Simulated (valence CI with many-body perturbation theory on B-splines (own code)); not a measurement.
E1 line list for Fr⁵³⁺

Calculated by valence CI with perturbative core correlation (CI+MBPT): six valence electrons over a frozen Dirac-Fock core [Ar] 3d10, radial functions for each j: 9 s, 9 p, 8 d, 6 f, 3 g, 1 h, with the one-electron correlation potential Σ1, the two-electron term Σ2, the three-electron term Σ3, Breit, model QED; selected CI, second order for the rest, scaled by the run's own slope (own B-spline code, finite nucleus).

The last digits are not significant, and no measured levels were compared; by estimate large intervals hold to a few tenths of a per cent, small ones and those within an open d or f shell to about a per cent. Among the levels kept, up to 620 cm⁻¹ of a level comes from second order outside the variational space, and about a tenth of that is noise between levels of different J, which matters for small intervals.

Lines 51 to 100 of 155 in falling wavelength, among levels below 36.322 Ry, chosen from the strongest by gf and those to the six lowest levels. Wavelengths and rates use the calculated energies. Electric multipoles are in the length gauge with retardation, E1 and E2 with the static RPA response of the core. Weak lines are less certain than strong ones. Lines between different terms over intervals too small for the method are left out, as are lines whose strength nearly cancels. The highest levels of a list are the least certain.

Levels are named by their leading jj configuration (3d3/2^4 stands for four electrons in 3d with j = 3/2), which in mixed levels can hold well under half, so a name can repeat and another be missing. Letters in brackets count levels of one name in rising energy.

| λ vac (Å) | Upper | Lower | A (s⁻¹) | S (a.u.) with core polarisation | S without |
| --- | --- | --- | --- | --- | --- |
| 99.69 | (4s^2 4p1/2^2 4p3/2 4f5/2) J=2 | (4s 4p1/2^2 4p3/2^3) J=2 | 6.48e+07 | 1.58e-04 | 1.67e-04 |
| 97.81 | (4s^2 4p1/2^2 4p3/2 4f5/2) J=1 | (4s 4p1/2^2 4p3/2^3) J=2 | 1.41e+07 | 1.96e-05 | 2.07e-05 |
| 93.36 | (4s^2 4p1/2^2 4d3/2^2) J=2 | (4s^2 4p1/2^2 4p3/2 4d5/2) J=1 | 8.38e+07 | 1.68e-04 | 1.75e-04 |
| 92.77 | (4s 4p1/2^2 4p3/2^3) J=2 | (4s^2 4p1/2 4p3/2^3) J=2 | 1.75e+10 | 3.46e-02 | 3.65e-02 |
| 89.99 | (4s^2 4p1/2^2 4d3/2^2) J=2 | (4s^2 4p1/2^2 4p3/2 4d5/2) J=3 | 1.89e+08 | 3.39e-04 | 3.56e-04 |
| 89.11 | (4s 4p1/2^2 4p3/2^3) J=2 | (4s^2 4p1/2 4p3/2^3) J=1 | 2.26e+10 | 3.94e-02 | 4.16e-02 |
| 85.86 | (4s^2 4p1/2^2 4d3/2^2) J=0 | (4s^2 4p1/2^2 4p3/2 4d5/2) J=1 | 6.02e+07 | 1.88e-05 | 1.95e-05 |
| 83.00 | (4s 4p1/2^2 4p3/2^3) J=1 | (4s^2 4p1/2 4p3/2^3) J=2 | 5.60e+10 | 4.74e-02 | 5.00e-02 |
| 82.11 | (4s^2 4p1/2^2 4d3/2^2) J=2 | (4s^2 4p1/2^2 4p3/2 4d5/2) J=2 | 4.94e+07 | 6.75e-05 | 7.12e-05 |
| 80.06 | (4s 4p1/2^2 4p3/2^3) J=1 | (4s^2 4p1/2 4p3/2^3) J=1 | 1.22e+10 | 9.24e-03 | 9.75e-03 |
| 65.41 | (4s^2 4p1/2 4p3/2^2 4d3/2) J=2 [a] | (4s^2 4p1/2 4p3/2^3) J=2 | 5.50e+09 | 3.80e-03 | 3.98e-03 |
| 65.38 | (4s^2 4p1/2 4p3/2^2 4d3/2) J=1 [a] | (4s^2 4p1/2 4p3/2^3) J=2 | 1.89e+10 | 7.82e-03 | 8.21e-03 |
| 65.18 | (4s^2 4p1/2^2 4d3/2 4d5/2) J=3 | (4s^2 4p1/2^2 4p3/2 4d5/2) J=3 | 7.11e+09 | 6.80e-03 | 7.12e-03 |
| 65.14 | (4s^2 4p1/2^2 4d3/2 4d5/2) J=2 | (4s^2 4p1/2^2 4p3/2 4d5/2) J=1 | 9.43e+09 | 6.43e-03 | 6.75e-03 |
| 64.11 | (4s^2 4p1/2^2 4d3/2 4d5/2) J=1 | (4s^2 4p1/2^2 4p3/2 4d5/2) J=1 | 5.92e+09 | 2.31e-03 | 2.42e-03 |
| 63.94 | (4s^2 4p1/2^2 4d3/2 4d5/2) J=4 | (4s^2 4p1/2^2 4p3/2 4d5/2) J=3 | 4.15e+09 | 4.81e-03 | 5.06e-03 |
| 63.87 | (4s^2 4p1/2^2 4p3/2 4d3/2) J=1 | (4s^2 4p1/2^2 4p3/2^2) J=0 | 1.32e+10 | 5.09e-03 | 5.33e-03 |
| 63.76 | (4s^2 4p1/2 4p3/2^2 4d3/2) J=3 [a] | (4s^2 4p1/2 4p3/2^3) J=2 | 6.22e+09 | 5.57e-03 | 5.84e-03 |
| 63.57 | (4s^2 4p1/2 4p3/2^2 4d3/2) J=2 [a] | (4s^2 4p1/2 4p3/2^3) J=1 | 1.30e+09 | 8.25e-04 | 8.67e-04 |
| 63.54 | (4s^2 4p1/2 4p3/2^2 4d3/2) J=1 [a] | (4s^2 4p1/2 4p3/2^3) J=1 | 5.67e+09 | 2.15e-03 | 2.25e-03 |
| 63.48 | (4s^2 4p1/2^2 4d3/2 4d5/2) J=2 | (4s^2 4p1/2^2 4p3/2 4d5/2) J=3 | 1.20e+10 | 7.59e-03 | 7.95e-03 |
| 63.30 | (4s^2 4p1/2 4p3/2^2 4d3/2) J=0 | (4s^2 4p1/2 4p3/2^3) J=1 | 4.00e+10 | 5.01e-03 | 5.24e-03 |
| 62.13 | (4s^2 4p1/2^2 4d3/2^2) J=2 | (4s^2 4p1/2^2 4p3/2 4d3/2) J=3 | 1.84e+10 | 1.09e-02 | 1.14e-02 |
| 61.96 | (4s^2 4p1/2^2 4d3/2^2) J=2 | (4s^2 4p1/2^2 4p3/2 4d3/2) J=1 | 2.29e+10 | 1.34e-02 | 1.41e-02 |
| 61.75 | (4s^2 4p1/2^2 4p3/2 4d3/2) J=2 | (4s^2 4p1/2^2 4p3/2^2) J=2 | 2.21e+10 | 1.28e-02 | 1.34e-02 |
| 60.94 | (4s^2 4p1/2^2 4d3/2 4d5/2) J=3 | (4s^2 4p1/2^2 4p3/2 4d5/2) J=2 | 1.70e+10 | 1.33e-02 | 1.39e-02 |
| 60.57 | (4s^2 4p1/2^2 4d3/2^2) J=2 | (4s^2 4p1/2^2 4p3/2 4d3/2) J=2 | 2.31e+10 | 1.27e-02 | 1.33e-02 |
| 60.37 | (4s^2 4p1/2^2 4p3/2 4d3/2) J=1 | (4s^2 4p1/2^2 4p3/2^2) J=2 | 3.80e+10 | 1.24e-02 | 1.29e-02 |
| 60.21 | (4s^2 4p1/2^2 4p3/2 4d3/2) J=3 | (4s^2 4p1/2^2 4p3/2^2) J=2 | 3.60e+09 | 2.71e-03 | 2.85e-03 |
| 60.04 | (4s^2 4p1/2 4p3/2^2 4d3/2) J=2 [b] | (4s^2 4p1/2 4p3/2^3) J=2 | 5.92e+09 | 3.16e-03 | 3.32e-03 |
| 59.58 | (4s^2 4p1/2^2 4d3/2 4d5/2) J=3 | (4s^2 4p1/2^2 4p3/2 4d5/2) J=4 | 1.38e+10 | 1.01e-02 | 1.05e-02 |
| 59.45 | (4s^2 4p1/2^2 4d3/2 4d5/2) J=2 | (4s^2 4p1/2^2 4p3/2 4d5/2) J=2 | 4.61e+08 | 2.39e-04 | 2.51e-04 |
| 58.59 | (4s^2 4p1/2^2 4d3/2 4d5/2) J=1 | (4s^2 4p1/2^2 4p3/2 4d5/2) J=2 | 2.66e+10 | 7.91e-03 | 8.29e-03 |
| 58.56 | (4s^2 4p1/2^2 4d3/2^2) J=0 | (4s^2 4p1/2^2 4p3/2 4d3/2) J=1 | 8.48e+10 | 8.40e-03 | 8.80e-03 |
| 58.55 | (4s^2 4p1/2^2 4d3/2 4d5/2) J=4 | (4s^2 4p1/2^2 4p3/2 4d5/2) J=4 | 3.72e+10 | 3.31e-02 | 3.47e-02 |
| 58.48 | (4s^2 4p1/2 4p3/2^2 4d3/2) J=2 [b] | (4s^2 4p1/2 4p3/2^3) J=1 | 1.05e+09 | 5.20e-04 | 5.44e-04 |
| 57.93 | (4s^2 4p1/2^2 4p3/2 4f5/2) J=2 | (4s^2 4p1/2^2 4p3/2 4d5/2) J=1 | 1.33e+09 | 6.40e-04 | 6.68e-04 |
| 57.80 | (4s^2 4p1/2^2 4p3/2 4f5/2) J=3 | (4s^2 4p1/2^2 4p3/2 4d5/2) J=3 | 8.87e+09 | 5.92e-03 | 6.19e-03 |
| 57.29 | (4s^2 4p1/2^2 4p3/2 4f5/2) J=1 | (4s^2 4p1/2^2 4p3/2 4d5/2) J=1 | 5.85e+09 | 1.63e-03 | 1.70e-03 |
| 57.09 | (4s^2 4p1/2 4p3/2^2 4d3/2) J=3 [b] | (4s^2 4p1/2 4p3/2^3) J=2 | 8.07e+08 | 5.19e-04 | 5.46e-04 |
| 56.66 | (4s^2 4p1/2 4p3/2^2 4d3/2) J=2 [c] | (4s^2 4p1/2 4p3/2^3) J=2 | 1.32e+09 | 5.91e-04 | 6.27e-04 |
| 56.61 | (4s^2 4p1/2^2 4p3/2 4f5/2) J=2 | (4s^2 4p1/2^2 4p3/2 4d5/2) J=3 | 7.35e+09 | 3.29e-03 | 3.43e-03 |
| 56.21 | (4s^2 4p1/2 4p3/2^2 4d3/2) J=1 [b] | (4s^2 4p1/2 4p3/2^3) J=2 | 7.73e+09 | 2.03e-03 | 2.11e-03 |
| 55.55 | (4s^2 4p1/2^2 4p3/2 4f5/2) J=4 | (4s^2 4p1/2^2 4p3/2 4d5/2) J=3 | 7.80e+09 | 5.94e-03 | 6.13e-03 |
| 55.27 | (4s^2 4p1/2 4p3/2^2 4d3/2) J=2 [c] | (4s^2 4p1/2 4p3/2^3) J=1 | 8.70e+07 | 3.62e-05 | 3.67e-05 |
| 54.85 | (4s^2 4p1/2 4p3/2^2 4d3/2) J=1 [b] | (4s^2 4p1/2 4p3/2^3) J=1 | 2.47e+09 | 6.03e-04 | 6.37e-04 |
| 54.44 | (4s^2 4p1/2^2 4p3/2 4f5/2) J=3 | (4s^2 4p1/2^2 4p3/2 4d5/2) J=2 | 1.67e+09 | 9.34e-04 | 9.68e-04 |
| 53.98 | (4s^2 4p1/2 4p3/2^2 4d3/2) J=1 [c] | (4s^2 4p1/2 4p3/2^3) J=2 | 1.85e+08 | 4.30e-05 | 4.70e-05 |
| 53.39 | (4s^2 4p1/2^2 4p3/2 4f5/2) J=2 | (4s^2 4p1/2^2 4p3/2 4d5/2) J=2 | 3.93e+09 | 1.48e-03 | 1.53e-03 |
| 53.36 | (4s^2 4p1/2^2 4p3/2 4f5/2) J=3 | (4s^2 4p1/2^2 4p3/2 4d5/2) J=4 | 2.31e+08 | 1.21e-04 | 1.25e-04 |

Run time: the calculation behind this needed 14 min (wall time) on one thread of Intel Xeon at 2.3 GHz. The host was shared with other jobs, which can slow a run.
